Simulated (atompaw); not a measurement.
**Si: PAW (atompaw) pseudisation with LDA (PW92), scalar-relativistic reference atom.**

The input file (atompaw 4.2.0.5):

```
Si 14
LDA-PW scalarrelativistic loggrid 1500 logderivrange -3 5 201
3 3 0 0 0 0
3 0 1
3 1 3
0 0 0
c
c
v
c
v
2
2.70 2.60 2.55 2.40
y
0.05
n
y
0.6
n
y
-0.15
y
1.7
n
custom rrkj gramschmidtortho besselshape
3 0 vpsmatchnc
2.70
2.20
2.70
2.70
2.70
2.70
PWSCFOUT
UPFDX 0.0125d0 UPFXMIN -7.d0 UPFZMESH 14.d0
END
```

Command:

```bash
atompaw < Si.input > Si.log
```

Output (summary file):

```
Completed calculations for Si (AE)

 Exchange-correlation type: LDA, Perdew-Wang correlation

 Radial integration grid is logarithmic
 r0 =   5.6515946E-04 h =   7.9122324E-03   n =      1500 rmax =   8.0000000E+01

 Scalar relativistic calculation

 AEatom converged in  30 iterations
   nz     =  14.00
   delta  =       1.296138792068E-17

 All Electron Orbital energies:
  n  l      occupancy      energy
  1  0      2.0000000E+00 -1.3083533E+02
  2  0      2.0000000E+00 -1.0315623E+01
  3  0      1.0000000E+00 -8.5507436E-01
  2  1      6.0000000E+00 -7.1441788E+00
  3  1      3.0000000E+00 -3.4835576E-01

 Total energy
   Total                    :     -577.14283874104422

 ---
 Completed calculations for Si (SC)

 Exchange-correlation type: LDA, Perdew-Wang correlation

 Radial integration grid is logarithmic
 r0 =   5.6515946E-04 h =   7.9122324E-03   n =      1500 rmax =   8.0000000E+01

 Scalar relativistic calculation

 SCatom converged in   1 iterations
   nz     =  14.00
   delta  =       1.725086791716E-18

 Valence Electron Orbital energies:
  n  l      occupancy      energy
   3  0      1.0000000E+00 -8.5507436E-01
   3  1      3.0000000E+00 -3.4835576E-01

 Total energy
   Total                    :     -577.14283874100624
   Valence                  :      -43.71799470674317

 PAW parameters:
       lmax =            2
         rc =    2.7057777375379377
        irc =         1072
   rc_shape =    2.6008018431607547
    rc_vloc =    2.5599606003494926
    rc_core =    2.4029077890855985
   Vloc: VPS match (norm-conservation) with l= 3;e=   0.0000E+00
   Projector type: RRKJ pseudization + Gram-Schmidt ortho.
   Bessel compensation charge shape zeroed at   2.6008E+00

 Number of basis functions     6
 No.   n  nodes  l      Energy         Cp coeff         Occ
  1    3    2    0   -0.8550744E+00  0.1000000E+01  0.1000000E+01
  2  999    3    0    0.5000000E-01  0.1899313E-01  0.0000000E+00
  3    3    1    1   -0.3483558E+00  0.1000000E+01  0.3000000E+01
  4  999    2    1    0.6000000E+00  0.1412265E-01  0.0000000E+00
  5  999    0    2   -0.1500000E+00  0.1000000E+01  0.0000000E+00
  6  999    1    2    0.1700000E+01  0.2595617E+00  0.0000000E+00

 Eigenvalues of overlap operator (in the basis of projectors):
    1        7.85058445E-04
    2        1.59324221E-03
    3        3.05900446E-03
    4        9.98420153E-01
    5        5.26574363E+00
    6        4.40747527E+02

 Orbital leakage outside PAW augmentation regions
   orb  is_core?  %out_of_sphere
   1 0    T           0.00
   2 0    T           0.00
   3 0    F          21.59
   2 1    T           0.00
   3 1    F          42.99

 Summary of PAW energies
   Total valence energy     :    -43.71802663490642
   Smooth energy            :      3.22748900865138
   One center               :    -46.94551564355780
   Smooth kinetic           :      3.35422854463627
   Vloc energy              :     -1.09174572412792
   Smooth exch-corr         :     -2.23489797276126
   One-center xc            :    -36.86330339475838
```

The run took about 3.6 s on one core of a shared server CPU.
